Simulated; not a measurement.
Exchange energies: the exact (Fock) value of the Kohn-Sham orbitals and density-functional approximations, in hartree. Species: Ag [Kr] 4d10 5s1; Si3+ [Ne] 3s1; Cs4+ [Kr] 4d10 5s2 5p3; Rn [Rn]; He+ 1s1. All-electron calculation, non-relativistic Kohn-Sham, exchange-only LDA, spin-polarised, spherical densities, point nucleus. Program: a radial shooting solver on a logarithmic mesh with Libxc functionals. Every spin shell is full or empty, so the densities are truly spherical. Functionals are evaluated on that one density, not self-consistently.

| functional | Ag | Si3+ | Cs4+ | Rn | He+ |
|---|---|---|---|---|---|
| exact | -143.705 | -19.4183 | -182.766 | -387.178 | -0.607309 |
| LDA | -136.65 | -17.785 | -174.19 | -372.80 | -0.52143 |
| B88 | -143.83 | -19.424 | -182.81 | -387.28 | -0.60310 |
| PBEsol | -140.47 | -18.712 | -178.75 | -380.29 | -0.56975 |
| revPBE | -143.38 | -19.407 | -182.24 | -386.03 | -0.60469 |
| OPTX | -145.46 | -19.422 | -185.20 | -394.66 | -0.60447 |
| WC | -142.53 | -19.091 | -181.25 | -384.72 | -0.58378 |
| AM05 | -137.15 | -18.011 | -174.76 | -373.50 | -0.54095 |
| G96 | -144.28 | -19.443 | -183.43 | -388.86 | -0.60572 |
| EV93 | -143.41 | -19.716 | -182.14 | -384.94 | -0.63130 |
| SCAN | -144.03 | -19.479 | -183.03 | -387.25 | -0.60791 |
| MS2 | -142.96 | -19.454 | -181.65 | -384.46 | -0.60812 |

Run times: 5 timed runs behind this needed 0.09 to 0.41 s of wall time each (median 0.3 s), on one thread (processor not recorded).
